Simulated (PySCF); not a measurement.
# How methods differ on the ionisation energy of Ds⁷⁷⁺

Ds⁷⁷⁺ [Ar] 3d10 4s2 4p3 (4S) → Ds⁷⁸⁺ [Ar] 3d10 4s2 4p2 (3P), as a difference of total energies. Computed with PySCF 2.14 in an even-tempered Gaussian basis (17 s from 15 bohr⁻², ratio 2.5; 14 p from 20 bohr⁻², ratio 2.5; 7 d from 36 bohr⁻², ratio 2.5; 4 f from 91 bohr⁻², ratio 2.7; 4 g from 140 bohr⁻², ratio 2.7), with the spin-free X2C one-electron Hamiltonian (Gaussian nucleus). Correlated levels: outer shells: [Ne] frozen; virtual orbitals above 40 to 60 times the deepest correlated orbital energy dropped. The calculations carry no spin-orbit coupling.

| method | ionisation energy (eV) |
| --- | --- |
| UHF | 6523.7 |
| LDA | 6524.4 |
| PBE | 6523.9 |
| PBE0 | 6524.2 |
| r2SCAN | 6525.5 |
| B3LYP | 6524.9 |
| BHandHLYP | 6524.8 |
| MP2 (outer shells) | 6525.0 |
| SCS-MP2 (outer shells) | 6524.6 |

Spin-orbit coupling is strong in these open shells (close to jj coupling). The scalar numbers leave it out and a first-order estimate fails, so it can dominate the gap to the real levels.

Breit and QED terms and the two-electron picture change are absent.

For comparison: 6280 ± 120 eV (theoretical estimate listed by NIST; NIST Atomic Spectra Database, ionization energies).
